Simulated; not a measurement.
A set of 12 reactions (ligand exchange), with CCSD(T)/CBS values in kJ/mol:

```json
{"reaction": "`[OH][Ge]([F])([F])[SH]` + HCl → `[F][Ge]([F])([SH])[Cl]` + H₂O", "ΔE": "-25.9"}
{"reaction": "`O[SiH2][SiH](F)F` + CH₃SH → `CS[SiH](F)F` + `O[SiH3]`", "ΔE": "-87.4"}
{"reaction": "`C[Si](F)(P)Cl` + H₂S → `PS` + `C[SiH](F)Cl`", "ΔE": "17.7"}
{"reaction": "`N[SiH2]C[TeH]` + H–F → `F[SiH2]C[TeH]` + NH₃", "ΔE": "-82.9"}
{"reaction": "`F[SiH2]S[SiH2]Cl` + H–F → `F[SiH2]S[SiH2]F` + HCl", "ΔE": "-37.0"}
{"reaction": "`[NH2][SnH2][CH2]O` + NH₃ → `[NH2][SnH2][NH2]` + CH₃OH", "ΔE": "-32.4"}
{"reaction": "`C=C[SiH](F)C#N` + HCl → `N#C[SiH](F)Cl` + `C=C`", "ΔE": "-85.6"}
{"reaction": "`O[Si](F)(F)Br` + NH₃ → `N[Si](F)(F)Br` + H₂O", "ΔE": "36.9"}
{"reaction": "`C[N]([SiH3])[GaH2]` + `BO` → `B[O][GaH2]` + `CN[SiH3]`", "ΔE": "7.5"}
{"reaction": "`O[Si](F)(F)Br` + H–F → `O[Si](F)(F)F` + HBr", "ΔE": "-61.8"}
{"reaction": "`[AlH2][SiH]1CBC1` + `N[SiH2][SiH3]` → `[AlH2][NH][SiH2][SiH3]` + `B1C[SiH2]C1`", "ΔE": "-104.5"}
{"reaction": "`N=C=C[SiH2][SiH3]` + `BN` → `BN[SiH2][SiH3]` + `C=C=N`", "ΔE": "-11.6"}
```

Program: an electronic-structure code. Geometries: PBE0-D4/def2-TZVP. ΔE: electronic, gas phase. CCSD(T)/CBS is the MP2 limit (def2-TZVPP, def2-QZVPP) plus CCSD(T) − MP2 in def2-TZVPP, frozen cores. This one scheme is used for every species. DFT in def2-TZVPP. B3LYP here is the variant with VWN-RPA as its local correlation; programs differ in this. def2 core potentials past Kr. For Br, Ga, Ge, Sn, Te outer-core shells are correlated without core-valence functions, which leaves a few kJ/mol of doubt a bond. Scalar relativity is left out up to krypton. One conformer a species, not always the lowest.

Give the mean, mean absolute and largest difference (level minus CCSD(T)/CBS, kJ/mol) for: PBE-D4, r2SCAN-D4, PBE0-D4, B3LYP-D4, B2PLYP, PBE, r2SCAN, B3LYP, HF/def2-TZVPP, MP2/def2-TZVPP, HF/def2-QZVPP, MP2/def2-QZVPP, HF/CBS(def2), MP2/CBS(def2). (Estimate.)

Computed: 
```
         level   mean  mean absolute  largest
        PBE-D4    5.1            6.6     17.8
     r2SCAN-D4   -0.8            3.4     -8.1
       PBE0-D4    3.2            5.2     13.4
      B3LYP-D4   -1.4            2.9     -9.8
        B2PLYP   -3.4            5.1    -12.5
           PBE    3.4            5.7     18.1
        r2SCAN   -1.4            3.7     -9.5
         B3LYP   -4.1            6.6    -19.0
 HF/def2-TZVPP  -11.5           13.5    -32.4
MP2/def2-TZVPP   -0.6            2.6     -8.7
 HF/def2-QZVPP  -12.4           14.4    -33.4
MP2/def2-QZVPP   -0.8            3.0     -9.3
  HF/CBS(def2)  -12.5           14.5    -33.5
 MP2/CBS(def2)   -0.4            4.1     -9.9
```

The largest T1 diagnostic in the set is 0.016, for `B[O][GaH2]` (customary mark 0.02).

CCSD(T)/CBS is a level of theory with its own doubt, and the functionals carry their triple-zeta basis error, so these figures describe this set and don't rank the functionals.

Wall times of runs on species here (2 to 13 atoms): PBE-D4/def2-TZVPP single point (40 runs), 0.2 to 6 s each on 2 to 4 threads; r2SCAN-D4/def2-TZVPP single point (40 runs), 0.45 to 12 s each on 2 to 4 threads; B3LYP-D4/def2-TZVPP single point (40 runs), 0.25 to 11 s each on 2 to 4 threads; MP2/def2-QZVPP single point (26 runs), 3.2 to 54 s each on 2 to 4 threads, plus one NVIDIA H100 GPU for one of the runs; PBE0-D4/def2-TZVP relaxation (40 runs), 0.6 to 92 s each on 2 to 4 threads, plus one NVIDIA H100 GPU for one of the runs; PBE0-D4/def2-TZVP vibrational analysis (35 runs), 0.8 s to 3.4 min each on 2 to 4 threads. They ran on various AMD EPYC, Arm Neoverse and Intel Xeon processors (where recorded). Some hosts and some GPUs were shared, and the program was a development build.
